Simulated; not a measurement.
All-electron atom: Hf2+ in [Kr] 4d10 4f14 5s1.75 5p6 5d2 6d0.25 (fractional occupations, a model configuration). All-electron calculation, scalar-relativistic Kohn-Sham, SCAN, spin-polarised, spherical densities, finite nucleus; open shells are filled with parallel spins first (spin-orbit coupling, left out, can overturn this in heavy ions); meta-GGA in the generalised Kohn-Sham scheme; Fermi nuclear charge, rms radius 5.347 fm. Program: a radial shooting solver on a logarithmic mesh with Libxc functionals.

X-ray form factor f0, the Fourier transform of the density (f0(0) = 70):

sin(theta)/lambda (1/angstrom)  f0 (electrons)
0.05                                    69.169
0.1                                     67.098
0.15                                    64.266
0.2                                     60.955
0.25                                    57.456
0.3                                     53.989
0.4                                     47.589
0.5                                     42.104
0.6                                     37.445
0.8                                     29.991
1                                       24.478
1.25                                    19.828
1.5                                     16.948
2                                       13.424

The calculation behind this took 0.29 s of wall time on one thread (processor not recorded).
